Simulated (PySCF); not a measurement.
## Radon: a sound run and one with changed settings

Sound run: Rn⁺ [Xe] 4f14 5d10 6s2 6p5, Rn²⁺ [Xe] 4f14 5d10 6s2 6p4. Computed with PySCF 2.14 in cc-pVDZ-PP with ECP60MDF (4s3p2d, 23 functions), with a scalar-relativistic core potential. In the sound run the correlated levels freeze 5s2 5p6 5d10 outside the core potential. The sound run starts from symmetry-adapted Hartree-Fock orbitals and uses a fine grid where one is needed.

A second run was set up differently.

| species | method | sound run (hartree) | changed run (hartree) | converged |
| --- | --- | --- | --- | --- |
| Rn⁺ | UHF | -287.13787 | -287.13787 | yes |
| Rn⁺ | B3LYP | -288.35144 | -288.35144 | yes |
| Rn⁺ | LDA | -287.91820 | -287.91820 | yes |
| Rn⁺ | MP2 | -287.20299 | -287.16081 | yes |
| Rn⁺ | CCSD(T) | -287.21357 | -287.21357 | yes |
| Rn²⁺ | UHF | -286.44267 | -286.44267 | yes |
| Rn²⁺ | B3LYP | -287.61496 | -287.61496 | yes |
| Rn²⁺ | LDA | -287.17499 | -287.17499 | yes |
| Rn²⁺ | MP2 | -286.49089 | -286.45983 | yes |
| Rn²⁺ | CCSD(T) | -286.50134 | -286.50134 | yes |

Ionisation energy of Rn⁺:

```csv
method,sound run (eV),changed run (eV)
UHF,18.917,18.917
B3LYP,20.041,20.041
LDA,20.224,20.224
MP2,19.377,19.075
SCS-MP2,19.357,19.068
CCSD,19.378,19.378
CCSD(T),19.381,19.381
```

Task: What was changed?
A. level shift left on
B. all electrons correlated in a valence basis
C. a valence shell is frozen
D. angular grid far too coarse

Result: A. It used initial guess 1e, at most 50 SCF cycles, level shift 2.0 hartree. A level shift leaves the converged SCF energy unchanged but raises the virtual orbital energies, which shrinks MP2 if it is not removed.

Run times: 16 of the runs behind this (PySCF) needed 0.07 to 2.4 s of wall time each (median 0.17 s), on one thread of Arm Neoverse V1. The hosts were shared, so the times are rough. Work shared with other runs, such as the integrals, isn't counted.
